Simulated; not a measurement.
Reactions of CH$_{6}$Cl$_{2}$Si$_{2}$, SMILES `[SiH3]C([SiH3])(Cl)Cl`.

Calculated with an electronic-structure code (gas phase, PBE0-D4/def2-TZVP geometries, no zero-point term in ΔE). CCSD(T)/CBS adds triple-zeta CCSD(T) − MP2 to the extrapolated MP2 energy (def2 sets, frozen cores). This one scheme is used for every species, atoms too. No spin–orbit coupling; open shells (•) take unrestricted orbitals. Spin–orbit coupling would lower the free atoms: a little for C, Cl, Si. Each species was taken in one conformer, which may not be the lowest.

```json
{"reaction": "`[SiH3]C([SiH3])(Cl)Cl` → `[SiH3]C[SiH](Cl)Cl`", "CCSD(T)/CBS(def2) (kcal/mol)": "-85.9"}
{"reaction": "`[SiH3]C([SiH3])(Cl)Cl` + `C[NH][AlH][F]` → `C[N]([SiH3])[AlH][F]` + `[SiH3]C(Cl)Cl`", "CCSD(T)/CBS(def2) (kcal/mol)": "-12.1"}
{"reaction": "`[SiH3]C([SiH3])(Cl)Cl` + `C=NC=N` → `C=N/C=N/[SiH3]` + `[SiH3]C(Cl)Cl`", "CCSD(T)/CBS(def2) (kcal/mol)": "-9.3"}
{"reaction": "`[SiH3]C([SiH3])(Cl)Cl` + `O[SiH2][SiH3]` → `[SiH3]O[SiH2][SiH3]` + `[SiH3]C(Cl)Cl`", "CCSD(T)/CBS(def2) (kcal/mol)": "-25.4"}
{"reaction": "`[SiH3]C([SiH3])(Cl)Cl` + H₂ → `[SiH3]C(Cl)Cl` + SiH₄", "CCSD(T)/CBS(def2) (kcal/mol)": "-5.1"}
{"reaction": "`[SiH3]C([SiH3])(Cl)Cl` → `Cl[C]Cl` + disilane", "CCSD(T)/CBS(def2) (kcal/mol)": "?"}
{"reaction": "`[SiH3]C([SiH3])(Cl)Cl` → C• + 2 Cl• + 6 H• + 2 Si•", "CCSD(T)/CBS(def2) (kcal/mol)": "?"}
```

Q: Fill in the missing values. (An estimate is asked.)

A: the program gave: `[SiH3]C([SiH3])(Cl)Cl` → `Cl[C]Cl` + disilane: +77.6 kcal/mol; `[SiH3]C([SiH3])(Cl)Cl` → C• + 2 Cl• + 6 H• + 2 Si•: +790.3 kcal/mol.

Largest T1 diagnostic: 0.020, for `Cl[C]Cl`.

Wall times of runs on species here (2 to 12 atoms): PBE0-D4/def2-TZVP relaxation (13 runs), 0.15 s to 3.1 min each; PBE0-D4/def2-TZVP vibrational analysis (10 runs), 0.15 s to 4 min each. They ran on 2 to 4 threads of various AMD EPYC, Arm Neoverse and Intel Xeon processors (where recorded). Some hosts were shared, so the times are rough. The program was a development build.
